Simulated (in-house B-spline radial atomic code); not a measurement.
Whole-atom quantities along the 19-electron series, configuration [Ar] 3d1. Computed with an all-electron radial atomic-structure program (B-spline basis): non-relativistic Hartree-Fock, average of the configuration, point nuclei.

For ions that NIST doesn't list, the configuration is carried over from the isoelectronic series.

This level leaves out relativity, spin-orbit splitting included, which matters for heavy ions.

| ion | Z | E/Z² (Eh) | Σ<r²> (bohr²) | n(0)/Z³ (bohr⁻³) | Lamb diamagnetic shielding (ppm) | repulsion over attraction |
| --- | --- | --- | --- | --- | --- | --- |
| Md82+ | 101 | -2.3123 | 0.2213 | 0.72178 | 8615.93 | 0.037701 |
| No83+ | 102 | -2.3141 | 0.21658 | 0.72195 | 8704.69 | 0.037343 |
| Lr84+ | 103 | -2.3159 | 0.212 | 0.72211 | 8793.44 | 0.036992 |
| Rf85+ | 104 | -2.3176 | 0.20758 | 0.72228 | 8882.2 | 0.036647 |
| Db86+ | 105 | -2.3193 | 0.20329 | 0.72244 | 8970.95 | 0.036309 |
| Sg87+ | 106 | -2.3209 | 0.19913 | 0.72259 | 9059.7 | 0.035976 |
| Bh88+ | 107 | -2.3225 | 0.1951 | 0.72275 | 9148.46 | 0.03565 |
| Hs89+ | 108 | -2.3241 | 0.19118 | 0.7229 | 9237.21 | 0.03533 |
| Mt90+ | 109 | -2.3257 | 0.18739 | 0.72305 | 9325.96 | 0.035015 |
| Ds91+ | 110 | -2.3272 | 0.18371 | 0.72319 | 9414.72 | 0.034706 |
| Rg92+ | 111 | -2.3287 | 0.18013 | 0.72334 | 9503.47 | 0.034402 |
| Cn93+ | 112 | -2.3302 | 0.17666 | 0.72348 | 9592.23 | 0.034103 |
| Fl95+ | 114 | -2.3331 | 0.17001 | 0.72375 | 9769.73 | 0.033522 |
| Mc96+ | 115 | -2.3345 | 0.16683 | 0.72389 | 9858.49 | 0.033238 |
| Lv97+ | 116 | -2.3359 | 0.16373 | 0.72402 | 9947.24 | 0.032959 |
| Ts98+ | 117 | -2.3372 | 0.16072 | 0.72415 | 10036 | 0.032685 |
| Og99+ | 118 | -2.3386 | 0.1578 | 0.72428 | 10124.7 | 0.032415 |

Task: With what power of Z does the column «Σ<r²> (bohr²)» change over this range?

Result: A fit of the logarithm of its size against log Z from Z = 101 to 118 has slope -2.17. Unscreened non-relativistic hydrogenic orbitals would give -2.

Timing: 17 timed runs behind this took 0.03 to 0.05 s of wall time each (median 0.03 s), on one thread (processor not recorded).
